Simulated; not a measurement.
Reaction (ligand exchange at a Zn–Br bond): `C[S][Zn][Br]` + HCl → `C[S][Zn][Cl]` + HBr

Isolated molecules relaxed with PBE0-D4/def2-TZVP; ΔE leaves out vibrations. CBS: MP2 limit from def2 TZ/QZ plus the TZ coupled-cluster correction, frozen cores. This one scheme is used for every species. For Br outer-core shells are correlated without core-valence functions, which leaves a few kJ/mol of doubt a bond. Scalar relativity is left out up to krypton. Each species was taken in one conformer, which may not be the lowest.

```json
{"species": "`C[S][Zn][Br]`", "CCSD(T)/CBS(def2) energy (Eh)": "-4789.42259"}
{"species": "HCl", "CCSD(T)/CBS(def2) energy (Eh)": "-460.38127"}
{"species": "`C[S][Zn][Cl]`", "CCSD(T)/CBS(def2) energy (Eh)": "-2675.87800"}
{"species": "HBr", "CCSD(T)/CBS(def2) energy (Eh)": "-2573.91920"}
```

Work out ΔE.

ΔE = (-2675.87800) + (-2573.91920) − (-4789.42259) − (-460.38127) = 0.00666 Eh = +0.18 eV.

What do rigid-rotor, harmonic-oscillator terms from PBE0-D4/def2-TZVP frequencies (298.15 K, 1 bar) make of the CCSD(T)/CBS value? (Estimate.)

The program gave: ΔZPE = -0.01 eV, ΔH = +0.17 eV, ΔS = 0 J/(mol·K), ΔG = +0.16 eV.

Largest T1 diagnostic among the species: 0.013.

In def2-TZVPP, CCSD(T) changes the Hartree–Fock value by −0.04 eV (the triples alone add −0.00 eV) and MP2 changes it by −0.04 eV. From BLYP to BHLYP (50 % exact exchange), in def2-TZVPP and without D4, ΔE moves by +0.04 eV. At CCSD(T), def2-SVP lies +0.04 eV from the extrapolated value and def2-TZVPP −0.02 eV.

Wall times of runs on species here (2 to 7 atoms): CCSD(T)/def2-SVP single point (2 runs), 0.1 to 0.45 s each on 2 threads; CCSD(T)/def2-TZVPP single point (2 runs), 0.25 to 0.89 s each on 2 threads; PBE0-D4/def2-TZVP relaxation (4 runs), 0.65 to 27 s each on 2 to 4 threads; PBE0-D4/def2-TZVP vibrational analysis (4 runs), 1.5 to 73 s each on 2 to 4 threads. They ran on various AMD EPYC and Intel Xeon processors (where recorded). Some hosts were shared with other jobs. The program was a development build.
